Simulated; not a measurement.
Reactions of FH8NSi3, SMILES `F[SiH2]N([SiH3])[SiH3]`.

Isolated molecules relaxed with PBE0-D4/def2-TZVP; ΔE leaves out vibrations. CBS: MP2 limit from def2 TZ/QZ plus the TZ coupled-cluster correction, frozen cores. This one scheme is used for every species. For As, Se outer-core shells are correlated without core-valence functions, which leaves a few kJ/mol of doubt a bond. Scalar relativity is left out up to krypton. One conformer a species, not always the lowest.

Problem. Order these by ΔE at CCSD(T)/CBS, lowest first. (Estimate.)
A. `F[SiH2]N([SiH3])[SiH3]` + CH₃NH₂ → `CN[SiH2]F` + `[SiH3]N[SiH3]`
B. `F[SiH2]N([SiH3])[SiH3]` + `N=C[SeH]` → `N=C([SiH3])[SeH]` + `F[SiH2]N[SiH3]`
C. `F[SiH2]N([SiH3])[SiH3]` + `CBO` → `CBO[SiH2]F` + `[SiH3]N[SiH3]`
D. `F[SiH2]N([SiH3])[SiH3]` + `O[SiH](Cl)Cl` → `[SiH3]O[SiH](Cl)Cl` + `F[SiH2]N[SiH3]`
E. `F[SiH2]N([SiH3])[SiH3]` + `NC[SiH2]S` → `NC[SiH2]S[SiH3]` + `F[SiH2]N[SiH3]`
F. `F[SiH2]N([SiH3])[SiH3]` + `C1C[AsH]1` → `[SiH3]C1C[AsH]1` + `F[SiH2]N[SiH3]`

Solution. D (-50.1 kJ/mol), C (-23.7 kJ/mol), E (-8.9 kJ/mol), A (+6.6 kJ/mol), F (+45.2 kJ/mol), B (+56.2 kJ/mol).

Largest T1 diagnostic: 0.012, for `N=C([SiH3])[SeH]`.

Wall times of runs on species here: PBE0-D4/def2-TZVP vibrational analysis (9 runs), 25 s to 3.6 min each. They ran on 2 to 4 threads of various AMD EPYC and Arm Neoverse processors (where recorded), plus one NVIDIA H100 GPU for one of the runs. Some shared hosts and GPUs; development build.
